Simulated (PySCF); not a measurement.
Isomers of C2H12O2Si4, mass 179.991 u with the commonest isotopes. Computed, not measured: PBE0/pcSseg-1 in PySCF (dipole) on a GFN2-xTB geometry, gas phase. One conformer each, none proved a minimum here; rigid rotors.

Task: Order these by out-of-plane moment Σ m c² = (Ia + Ib − Ic)/2, largest first.
A. `[O:1]=[CH:2][CH2:3][O:4][Si:5]([SiH3:6])([SiH3:7])[SiH3:8]` with O1–C2–C3–O4 179°, C2–C3–O4–Si5 -174°
B. `[SiH3:1][CH2:2][C@@H:3]1[SiH2:4][O:5][Si@@H:6]1[O:7][SiH3:8]` with Si1–C2–C3–Si4 172°, O5–Si6–O7–Si8 -50°
C. `[CH2:1]=[CH:2][Si@H:3]([SiH3:4])[O:5][SiH2:6][O:7][SiH3:8]` with C1–C2–Si3–Si4 -40°, C2–Si3–O5–Si6 -176°, Si3–O5–Si6–O7 -5°, O5–Si6–O7–Si8 13°
D. `[SiH3:1][O:2][Si@@H:3]1[CH2:4][SiH2:5][SiH2:6][CH2:7][O:8]1` with Si1–O2–Si3–C4 47°, O2–Si3–C4–Si5 -73°, Si3–C4–Si5–Si6 -42°, C4–Si5–Si6–C7 38°, Si5–Si6–C7–O8 -44°

Result: A (249.87 u·Å²), D (166.68 u·Å²), B (93.76 u·Å²), C (53.25 u·Å²).

Task: Order these by rotational constant A, largest first.
A. `[SiH3:1][CH2:2][C@@H:3]1[SiH2:4][O:5][Si@@H:6]1[O:7][SiH3:8]` with Si1–C2–C3–Si4 172°, O5–Si6–O7–Si8 -50°
B. `[SiH3:1][O:2][Si@@H:3]1[CH2:4][SiH2:5][SiH2:6][CH2:7][O:8]1` with Si1–O2–Si3–C4 47°, O2–Si3–C4–Si5 -73°, Si3–C4–Si5–Si6 -42°, C4–Si5–Si6–C7 38°, Si5–Si6–C7–O8 -44°
C. `[CH2:1]=[CH:2][Si@H:3]([SiH3:4])[O:5][SiH2:6][O:7][SiH3:8]` with C1–C2–Si3–Si4 -40°, C2–Si3–O5–Si6 -176°, Si3–O5–Si6–O7 -5°, O5–Si6–O7–Si8 13°
D. `[O:1]=[CH:2][CH2:3][O:4][Si:5]([SiH3:6])([SiH3:7])[SiH3:8]` with O1–C2–C3–O4 179°, C2–C3–O4–Si5 -174°

Result: C (1527 MHz), B (1318 MHz), A (1047 MHz), D (965.0 MHz).

Task: Order these by rotational constant B, largest first.
A. `[CH2:1]=[CH:2][Si@H:3]([SiH3:4])[O:5][SiH2:6][O:7][SiH3:8]` with C1–C2–Si3–Si4 -40°, C2–Si3–O5–Si6 -176°, Si3–O5–Si6–O7 -5°, O5–Si6–O7–Si8 13°
B. `[SiH3:1][CH2:2][C@@H:3]1[SiH2:4][O:5][Si@@H:6]1[O:7][SiH3:8]` with Si1–C2–C3–Si4 172°, O5–Si6–O7–Si8 -50°
C. `[SiH3:1][O:2][Si@@H:3]1[CH2:4][SiH2:5][SiH2:6][CH2:7][O:8]1` with Si1–O2–Si3–C4 47°, O2–Si3–C4–Si5 -73°, Si3–C4–Si5–Si6 -42°, C4–Si5–Si6–C7 38°, Si5–Si6–C7–O8 -44°
D. `[O:1]=[CH:2][CH2:3][O:4][Si:5]([SiH3:6])([SiH3:7])[SiH3:8]` with O1–C2–C3–O4 179°, C2–C3–O4–Si5 -174°

Result: B (899.5 MHz), C (746.4 MHz), A (560.4 MHz), D (539.8 MHz).

```tsv
SMILES	point group	Ia (u·Å²)	Ib (u·Å²)	Ic (u·Å²)	κ	μa (D)	μb (D)	μc (D)
C=C[Si@H]([SiH3])O[SiH2]O[SiH3]	C1	331.00	901.74	1126.24	-0.79	0.53	0.18	0.35
[SiH3]O[Si@@H]1C[SiH2][SiH2]CO1	C1	383.46	677.05	727.15	-0.83	0.35	1.05	0.64
[SiH3]C[C@@H]1[SiH2]O[Si@@H]1O[SiH3]	C1	482.66	561.84	856.99	0.35	1.01	0.86	1.14
O=CCO[Si]([SiH3])([SiH3])[SiH3]	near Cs	523.69	936.15	960.11	-0.94	2.25	0.20	0.01
```

Timing: 4 timed runs behind this (PBE0/pcSseg-1 NMR shielding; inputs of 20 atoms) took 42 s to 3.3 min of wall time each, on one thread of various AMD EPYC and Arm Neoverse processors. The hosts were shared with other jobs.
